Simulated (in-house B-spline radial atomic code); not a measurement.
**RPA and G0W0 on BLYP: Mc3+**

Configuration [Rn] 5f14 6d10 7s2, mean-field start BLYP. Computed with a B-spline radial code for spherical atoms: all electrons, scalar-relativistic (spin-free one-electron X2C), finite nucleus, each spin shell either full or empty, empty states to l = 9 with an (l + 1/2)⁻⁴ tail; G0W0 by contour deformation at full frequency.

The configuration is carried over from the isoelectronic series.

Without the two-electron picture change, the correlation of inner shells comes somewhat too large for so heavy an element.

Command:
```bash
python run_gw.py task.json out
```
Settings (radii: box in bohr, nucleus in fm):
```
Z                        115
electrons                112
configuration            [Rn] 5f14 6d10 7s2
hamiltonian              x2c
method                   b88,lyp
lmax                     9
rms_radius               6.10357
spin_polarised           False
box_radius               14.14
intervals                67
ion_configuration        [Rn] 5f14 6d10 7s1
```

Run time, properties included: 39 s on 1 thread of Arm Neoverse N1 (shared host).

Energies (hartree):

```json
{"term": "mean-field total", "value": "-50570.09197"}
{"term": "Hartree-Fock functional on these orbitals", "value": "-50548.50257"}
{"term": "direct second order", "value": "-12.696"}
{"term": "second-order exchange", "value": "3.0246"}
{"term": "SOSEX correction", "value": "2.8637"}
```

Task: What is the RPA correlation energy, and what remains with SOSEX?

Result: RPA gives -11.178 hartree (-2.72 eV per electron); RPA + SOSEX gives -8.3142, and the second-order doubles -9.6717 hartree (no singles). RPA lacks exchange-type terms and so overcorrelates at short range.

Quasi-particle levels (eV):

```tsv
level	occupied	mean field	Σx - vxc	Σc	QP weight	G0W0
7s	yes	-42.82	-4.33	?	?	?
6d	yes	-47.09	-7.60	-0.25	0.933	-54.93
7p	no	-26.251	4.89	-1.35	0.967	-22.710
```

G0W0 = mean field + (Σx - vxc) + Σc, with Σc (partial-wave tail included) taken at the quasi-particle energy. Only the outer levels were computed. Levels of low weight are left out.

Task: Where does G0W0 put 7s?

Result: At -49.04 eV, with Σc = -1.89 eV and a quasi-particle weight of 0.954.

Task: What does it cost to remove one electron (to [Rn] 5f14 6d10 7s1) by differences of total energies, each species on its own start (correlation terms add to the Hartree-Fock functional)?

Result: BLYP 48.16 eV, Hartree-Fock functional 46.41 eV, + RPA 48.80 eV, + RPA + SOSEX 48.36 eV, + second order 50.17 eV.
